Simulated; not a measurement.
All-electron atom: Er I in [Xe] 4f12 6s1 6p1 (not the ground configuration).

Calculated with a radial shooting solver on a logarithmic mesh with Libxc functionals: Dirac Kohn-Sham, PBE, spin-unpolarised, spherical densities, finite nucleus; open shells fill j = l - 1/2 first; Fermi nuclear charge, rms radius 5.2516 fm.

Energy parts (eV):
total: -356423.22
kinetic: 393313.74
electron-nucleus: -881759.25
Hartree: 139620.46
exchange-correlation: -7598.17

Orbitals (lengths in bohr, moments of r in powers of bohr; r(90%) holds 90 % of the orbital's charge):
\begin{tabular}{lrrrr}
orbital & occ. & eigenvalue (eV) & r(90%) & small-component weight \\ \hline
1s1/2 & 2 & -57295.13 & 0.0369 & 6.48e-02 \\
2s1/2 & 2 & -9621.142 & 0.134 & 1.45e-02 \\
2p1/2 & 2 & -9165.003 & 0.118 & 1.45e-02 \\
2p3/2 & 4 & -8248.150 & 0.128 & 1.33e-02 \\
3s1/2 & 2 & -2156.531 & 0.330 & 4.66e-03 \\
3p1/2 & 2 & -1956.136 & 0.323 & 4.60e-03 \\
3p3/2 & 4 & -1763.569 & 0.342 & 4.27e-03 \\
3d3/2 & 4 & -1420.489 & 0.314 & 4.15e-03 \\
3d5/2 & 6 & -1378.403 & 0.319 & 4.05e-03 \\
4s1/2 & 2 & -426.3389 & 0.731 & 1.50e-03 \\
4p1/2 & 2 & -346.2173 & 0.753 & 1.41e-03 \\
4p3/2 & 4 & -302.9005 & 0.799 & 1.29e-03 \\
4d3/2 & 4 & -170.9753 & 0.869 & 1.11e-03 \\
4d5/2 & 6 & -163.1050 & 0.886 & 1.07e-03 \\
5s1/2 & 2 & -53.0868 & 1.82 & 3.00e-04 \\
5p1/2 & 2 & -31.5302 & 2.09 & 2.34e-04 \\
5p3/2 & 4 & -26.1786 & 2.26 & 2.01e-04 \\
4f5/2 & 6 & -4.9895 & 1.43 & 6.37e-04 \\
6s1/2 & 1 & -4.5626 & 5.84 & 2.91e-05 \\
4f7/2 & 6 & -3.9078 & 1.48 & 6.19e-04 \\
6p1/2 & 1 & -1.8864 & 8.04 & 1.47e-05 \\
6p3/2 & 0 & -1.6251 & 8.62 & 1.29e-05 \\
\end{tabular}

The highest occupied level is 6p1/2 at -1.886 eV. The density falls to 0.001 e/bohr^3 at r = 5.26 bohr. Summed over all electrons, <r^2> = 88.26 bohr^2, which gives a Langevin (diamagnetic) susceptibility term of -69.9 x 10^-6 cm^3/mol. The electron density at the nucleus is 8.728e+05 e/bohr^3.

The run behind this took 0.26 s (wall time) on one thread (processor not recorded).
